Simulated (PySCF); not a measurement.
Intended: C4H10Sb (SMILES C[CH2][Sb][CH2]C), doublet, at a GFN2-xTB geometry (the spin is typed, not shown lowest) (all electrons, no relativity), BLYP/3-21G (PySCF).

Here is a job for PySCF.
```python
from pyscf import gto, scf, dft

mol = gto.M(
    atom='''
Sb    0.697952    0.220991    0.173244
C    -0.977078   -0.603237    1.351414
C    -1.098396   -2.105552    1.203281
H    -1.889142   -0.111721    1.017637
H    -0.810807   -0.337584    2.393541
H    -0.199554   -2.603068    1.563473
H    -1.247098   -2.383392    0.161315
H    -1.946759   -2.481089    1.775917
C    -0.456196    0.149423   -1.707177
C    -1.425818    1.306315   -1.829834
H    -0.988853   -0.799533   -1.732004
H     0.253810    0.161224   -2.531797
H    -0.894683    2.256602   -1.835081
H    -2.129724    1.314196   -0.999500
H    -1.997810    1.232128   -2.755026
''',
    basis='3-21g',
    charge=0,
    spin=1,
    verbose=4,
)

mf = dft.RKS(mol)
mf.xc = 'blyp'
mf.kernel()
mf.analyze()
```

What the program printed (banner, timings and long lists left out):

```
PySCF version 2.14.0

[INPUT] verbose = 4
[INPUT] num. atoms = 15
[INPUT] num. electrons = 85
[INPUT] charge = 0
[INPUT] spin (= nelec alpha-beta = 2S) = 1
[INPUT] symmetry False subgroup None
[INPUT] Mole.unit = angstrom
[INPUT] Symbol           X                Y                Z      unit          X                Y                Z       unit  Magmom
[...]
nuclear repulsion = 449.240227520964
number of shells = 53
number of NR pGTOs = 171
number of NR cGTOs = 87
basis = 3-21g
ecp = {}

******** <class 'pyscf.dft.roks.ROKS'> ********
method = ROKS
initial guess = minao
damping factor = 0
level_shift factor = 0
DIIS = <class 'pyscf.scf.diis.CDIIS'>
diis_start_cycle = 1
diis_space = 8
diis_damp = 0
SCF conv_tol = 1e-09
SCF conv_tol_grad = None
SCF max_cycles = 50
direct_scf = True
direct_scf_tol = 1e-13
num. doubly occ = 42  num. singly occ = 1
XC library pyscf.dft.libxc version 7.1.2
    S. Lehtola, C. Steigemann, M. J. T. Oliveira, and M. A. L. Marques,  SoftwareX 7, 1–5 (2018)
XC functionals = blyp
    A. D. Becke,  Phys. Rev. A 38, 3098 (1988)
    C. Lee, W. Yang, and R. G. Parr,  Phys. Rev. B 37, 785 (1988)
    B. Miehlich, A. Savin, H. Stoll, and H. Preuss,  Chem. Phys. Lett. 157, 200 (1989)
radial grids:
    Treutler-Ahlrichs [JCP 102, 346 (1995); DOI:10.1063/1.469408] (M4) radial grids

becke partition: Becke, JCP 88, 2547 (1988); DOI:10.1063/1.454033
pruning grids: <function nwchem_prune>
grids dens level: 3
symmetrized grids: False
atomic radii adjust function: <function treutler_atomic_radii_adjust>
small_rho_cutoff = 0
Set gradient conv threshold to 3.16228e-05
tot grids = 176512
init E= -6431.41638260152
[...]
cycle= 1 E= -6445.6249805545  delta_E= -14.2  |g|= 0.613  |ddm|=  2.6
[...]
cycle= 2 E= -6445.39852094174  delta_E= 0.226  |g|= 1.04  |ddm|= 1.44
[...]
cycle= 3 E= -6445.72388159318  delta_E= -0.325  |g|= 0.12  |ddm|= 1.06
[...]
cycle= 4 E= -6445.72917363116  delta_E= -0.00529  |g|= 0.0398  |ddm|= 0.206
[...]
cycle= 5 E= -6445.72956221122  delta_E= -0.000389  |g|= 0.0101  |ddm|= 0.0323
[...]
cycle= 6 E= -6445.7296007188  delta_E= -3.85e-05  |g|= 0.00123  |ddm|= 0.0169
[...]
cycle= 7 E= -6445.72960143203  delta_E= -7.13e-07  |g|= 0.00012  |ddm|= 0.00212
[...]
cycle= 8 E= -6445.72960143861  delta_E= -6.58e-09  |g|= 2.34e-05  |ddm|= 0.000271
[...]
cycle= 9 E= -6445.72960143887  delta_E= -2.59e-10  |g|= 4.9e-06  |ddm|= 4.01e-05
[...]
Extra cycle  E= -6445.72960143883  delta_E= 3.82e-11  |g|= 5.92e-06  |ddm|= 1.58e-05
converged SCF energy = -6445.72960143883
**** SCF Summaries ****
Total Energy =                       -6445.729601438828468
Nuclear Repulsion Energy =             449.240227520963629
One-electron Energy =                -9772.906931273017108
Two-electron Energy =                 2877.937102313225296
Two-electron Coulomb Energy =         3069.548062530865991
DFT Exchange-Correlation Energy =     -191.610960217640923
HOMO-LUMO gap [eV] =                     3.426235340796601
**** MO energy ****
                Roothaan           | alpha              | beta
[...]
 ** Mulliken pop on meta-lowdin orthogonal AOs  **
 ** Mulliken pop  **
 ** Mulliken atomic charges  **
charge of    0Sb =      0.31038
charge of    1C =     -0.34627
charge of    2C =     -0.27362
charge of    3H =      0.09239
charge of    4H =      0.09630
charge of    5H =      0.09283
charge of    6H =      0.08857
charge of    7H =      0.09461
charge of    8C =     -0.34628
charge of    9C =     -0.27363
charge of   10H =      0.09240
charge of   11H =      0.09630
charge of   12H =      0.09283
charge of   13H =      0.08858
charge of   14H =      0.09461
Dipole moment(X, Y, Z, Debye): -0.98178, -0.31084, -0.24355
```

Question: Find the mistake and give the fix.

Answer: A restricted method was typed for an open shell. The run ends without an error, but with the result of another method (restricted open-shell): -6445.72960 Eh against -6445.72983 Eh for the correct input (0.144 kcal/mol). Mend: use the unrestricted one.
```diff
-mf = dft.RKS(mol)
+mf = dft.UKS(mol)
 mf.xc = 'blyp'
```
